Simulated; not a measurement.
PBE against PBE0 for Al2(mu-OH)2H4, multiplicity 1. Each level is taken at its own relaxed geometries (where no basis is named, def2-TZVP; correlated levels with the program's default frozen cores; DFT functionals carry a dispersion term only where D3 is named).

The structure compared is the lowest at PBE0 among those that both levels reach and that pass the checks made (modes over 15 cm⁻¹, clear bonding, no singlet with degenerate open orbitals and, where defined, T1 under 0.022 for singlets or 0.03 for open shells and <S²> within 0.1 of the pure value). Its geometry at PBE0:

```xyz
10

Al     1.3992     0.1584    -0.0115
Al    -1.3992    -0.1585     0.0115
O     -0.1350     1.2001     0.1042
H     -0.2329     2.0304    -0.3624
H      2.1939     0.0334     1.3551
H      2.1235     0.4555    -1.3906
O      0.1351    -1.2001    -0.1041
H      0.2329    -2.0304     0.3625
H     -2.1236    -0.4555     1.3905
H     -2.1938    -0.0334    -1.3551
```
Charge 0, spin multiplicity 1.

| quantity | PBE | PBE0 | MP2 | PBE − PBE0 |
|---|---|---|---|---|
| mean Al–H bond (Å) | 1.595 | 1.586 | 1.578 | +0.009 |
| mean O–Al bond (Å) | 1.880 | 1.858 | 1.866 | +0.022 |
| mean O–H bond (Å) | 0.969 | 0.957 | 0.962 | +0.011 |
| highest mode (cm⁻¹) | 3777 | 3935 | 3888 | -158 |
| harmonic zero-point energy (kcal/mol) | 35.51 | 36.68 | 37.02 | -1.17 |

The ab initio and DFT runs are restricted. MP2 started from a stationary point reached with PBE0/def2-TZVP. Only some starts were tried; other isomers or loose complexes may lie lower. Modes are matched by rank, not by symmetry. 

PBE0 is itself an approximate functional, so these are differences between two approximations. Differences are taken before rounding.
Bonds are judged by distance (1.2 times the sum of covalent radii, 1.32 for bridging hydrogen, 1.5 where pieces are held stiffly; atoms across a flat four-ring of two O, N, S or halogen bridges, and doubly bridged s-block atoms, are not joined).
